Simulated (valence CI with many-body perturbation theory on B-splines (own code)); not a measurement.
# Md XCV: calculated level list

Level of theory: configuration interaction combined with many-body perturbation theory (CI+MBPT): five valence electrons over a frozen Dirac-Fock core [He], radial functions for each j: 11 s, 11 p, 10 d, 8 f, 5 g, 2 h, with the one-electron correlation potential Σ1 (screened to all orders), the two-electron term Σ2, the three-electron term Σ3, Breit, model QED; selected single and double excitations, second order for the rest, scaled by the run's own slope (own B-spline code, finite nucleus).

No measured spectrum was set against this ion. As an estimate, large intervals hold to a few tenths of a per cent, small ones and those within an open d or f shell to about a per cent. Among the levels kept, up to 7700 cm⁻¹ of a level comes from second order outside the variational space, and about a tenth of that is noise between levels of different J, which matters for small intervals.

Levels 46 to 90 of 135, with energies above the lowest level, (2s^2 2p1/2^2 2p3/2) J=3/2. "Leading %" is the weight of the configuration and term that name the level; weights of strongly mixed levels are sums over their largest components and can fall short. In the jj column 3d3/2^4 stands for four electrons in 3d with j = 3/2. Lifetimes count E1, E2, E3, M1 and M2 decay at the calculated energies, and are blank where another channel may lead or the interval is too uncertain; long ones can be off by a factor of two.

```csv
No.,Configuration,Term,J,E (eV),Leading %,Lifetime,Second component,Leading jj
46,2s2.2p2.3p,2D°,5/2,24486,68,17.4 fs,14 % 2s2.2p2.3p 2F°,2s^2 2p1/2 2p3/2 3p3/2 (100 %)
47,2s2.2p2.3p,2P°,1/2,24527,88,13.6 fs,8 % 2s2.2p2.3p 4D°,2s^2 2p1/2 2p3/2 3p3/2 (100 %)
48,2s2.2p2.3d,4F,5/2,24580,50,1.49 fs,40 % 2s2.2p2.3d 2F,2s^2 2p1/2 2p3/2 3d3/2 (100 %)
49,2s2.2p2.3d,4F,3/2,24583,43,446 as,25 % 2s2.2p2.3d 2P,2s^2 2p1/2 2p3/2 3d3/2 (100 %)
50,2s2.2p2.3d,2G,7/2,24595,58,3.58 fs,25 % 2s2.2p2.3d 2F,2s^2 2p1/2 2p3/2 3d3/2 (100 %)
51,2s2.2p2.3d,4D,1/2,24596,76,715 as,16 % 2s2.2p2.3d 2P,2s^2 2p1/2 2p3/2 3d3/2 (100 %)
52,2s2.2p2.3d,2D,5/2,24611,36,178 as,28 % 2s2.2p2.3d 2F,2s^2 2p1/2 2p3/2 3d3/2 (93 %)
53,2s2.2p2.3d,2D,3/2,24621,48,130 as,19 % 2s2.2p2.3d 2P,2s^2 2p1/2 2p3/2 3d3/2 (100 %)
54,2s2.2p2.3d,2P,1/2,24637,40,126 as,28 % 2s2.2p2.3d 4P,2s^2 2p1/2 2p3/2 3d3/2 (100 %)
55,2s2.2p2.4d,2D,5/2,24667,35,214 as,16 % 2s2.2p2.4d 4D,2s^2 2p1/2^2 4d5/2 (93 %)
56,2s2.2p2.4f,2F°,5/2,24683,43,861 as,29 % 2s2.2p2.4f 4G°,2s^2 2p1/2^2 4f5/2 (100 %)
57,2s2.2p2.4f,2F°,7/2,24764,38,874 as,17 % 2s2.2p2.4f 2G°,2s^2 2p1/2^2 4f7/2 (100 %)
58,2s.2p3.3p,4D,7/2,24946,45,21.2 fs,20 % 2s.2p3.3p 6P,2s 2p1/2^2 2p3/2 3p3/2 (87 %)
59,2s.2p3.3p,2P,3/2,24968,32,1.07 fs,26 % 2s.2p3.3p 4P,2s 2p1/2^2 2p3/2 3p3/2 (95 %)
60,2s2.2p2.3d,4D,7/2,24991,40,6.92 fs,34 % 2s2.2p2.3d 4F,2s^2 2p1/2 2p3/2 3d5/2 (87 %)
61,2s.2p3.3p,4P,5/2,24995,36,683 as,18 % 2s.2p3.3p 2D,2s 2p1/2^2 2p3/2 3p3/2 (90 %)
62,2s2.2p2.3d,2G,9/2,24999,66,473 fs,34 % 2s2.2p2.3d 4F,2s^2 2p1/2 2p3/2 3d5/2 (100 %)
63,2s.2p3.3p,2P,1/2,25007,42,728 as,21 % 2s.2p3.3p 4P,2s 2p1/2^2 2p3/2 3p3/2 (100 %)
64,2s2.2p2.3d,2P,3/2,25009,43,260 as,21 % 2s2.2p2.3d 4P,2s^2 2p1/2 2p3/2 3d5/2 (95 %)
65,2s2.2p2.3d,2F,5/2,25010,43,227 as,19 % 2s2.2p2.3d 2D,2s^2 2p1/2 2p3/2 3d5/2 (100 %)
66,2s2.2p2.3d,2D,5/2,25031,41,134 as,33 % 2s2.2p2.3d 4P,2s^2 2p1/2 2p3/2 3d5/2 (88 %)
67,2s2.2p2.3d,2F,7/2,25036,72,116 as,14 % 2s2.2p2.3d 4F,2s^2 2p1/2 2p3/2 3d5/2 (99 %)
68,2s2.2p2.3d,2D,3/2,25053,58,171 as,26 % 2s2.2p2.3d 2P,2s^2 2p1/2 2p3/2 3d5/2 (99 %)
69,2s2.2p2.3d,2P,1/2,25056,53,172 as,38 % 2s2.2p2.3d 2S,2s^2 2p1/2 2p3/2 3d5/2 (97 %)
70,2s.2p3.3d,4D°,5/2,25103,29,1.48 fs,15 % 2s.2p3.3d 6D°,2s 2p1/2^2 2p3/2 3d3/2 (100 %)
71,2s.2p3.3p,2D,5/2,25106,34,863 as,21 % 2s.2p3.3p 4P,2s 2p1/2^2 2p3/2 3p3/2 (98 %)
72,2s.2p3.3d,2F°,7/2,25113,29,3.10 fs,21 % 2s.2p3.3d 4F°,2s 2p1/2^2 2p3/2 3d3/2 (100 %)
73,2s.2p3.3d,4D°,3/2,25114,30,765 as,20 % 2s.2p3.3d 6D°,2s 2p1/2^2 2p3/2 3d3/2 (100 %)
74,2s.2p3.3d,4P°,1/2,25125,47,1.56 fs,23 % 2s.2p3.3d 6D°,2s 2p1/2^2 2p3/2 3d3/2 (100 %)
75,2s.2p3.3p,2P,3/2,25135,39,1.05 fs,22 % 2s.2p3.3p 2D,2s 2p1/2^2 2p3/2 3p3/2 (99 %)
76,2s.2p3.3p,4P,1/2,25143,34,1.77 fs,26 % 2s.2p3.3p 2P,2s 2p1/2^2 2p3/2 3p3/2 (97 %)
77,2s.2p3.3d,2D°,3/2,25246,41,795 as,21 % 2s.2p3.3d 4F°,2s 2p1/2^2 2p3/2 3d3/2 (100 %)
78,2s.2p3.3d,2F°,5/2,25250,38,1.25 fs,20 % 2s.2p3.3d 4G°,2s 2p1/2^2 2p3/2 3d3/2 (100 %)
79,2s.2p3.3d,4D°,1/2,25265,44,715 as,32 % 2s.2p3.3d 2P°,2s 2p1/2^2 2p3/2 3d3/2 (100 %)
80,2s.2p3.3d,4F°,9/2,25500,52,539 fs,24 % 2s.2p3.3d 6D°,2s 2p1/2^2 2p3/2 3d5/2 (100 %)
81,2s.2p3.3d,2D°,5/2,25536,29,207 as,17 % 2s.2p3.3d 4P°,2s 2p1/2^2 2p3/2 3d5/2 (100 %)
82,2s.2p3.3d,4D°,7/2,25541,41,138 as,18 % 2s.2p3.3d 2F°,2s 2p1/2^2 2p3/2 3d5/2 (100 %)
83,2s.2p3.3d,2D°,3/2,25556,32,212 as,20 % 2s.2p3.3d 4D°,2s 2p1/2^2 2p3/2 3d5/2 (100 %)
84,2s.2p3.3d,2P°,1/2,25583,51,170 as,23 % 2s.2p3.3d 4D°,2s 2p1/2^2 2p3/2 3d5/2 (100 %)
85,2s.2p3.3d,2F°,7/2,25659,36,509 as,22 % 2s.2p3.3d 4D°,2s 2p1/2^2 2p3/2 3d5/2 (100 %)
86,2s.2p3.3d,2D°,5/2,25680,42,125 as,11 % 2s.2p3.3d 4D°,2s 2p1/2^2 2p3/2 3d5/2 (100 %)
87,2s.2p3.3d,2P°,3/2,25686,34,179 as,17 % 2s.2p3.3d 2D°,2s 2p1/2^2 2p3/2 3d5/2 (100 %)
88,2s2.2p2.5s,4P,1/2,26943,45,2.02 fs,33 % 2s2.2p2.5s 2S,2s^2 2p1/2^2 5s (100 %)
89,2s2.2p2.5p,2P°,1/2,26978,48,2.71 fs,37 % 2s2.2p2.5p 4D°,2s^2 2p1/2^2 5p1/2 (100 %)
90,2s2.2p2.5p,2P°,3/2,27369,36,6.87 fs,19 % 2s2.2p2.5p 4D°,2s^2 2p1/2^2 5p3/2 (100 %)
```

Timing: a run of the calculation behind this needed 2 min of wall time on one thread of Arm Neoverse V1. The host was shared, so the time is rough.
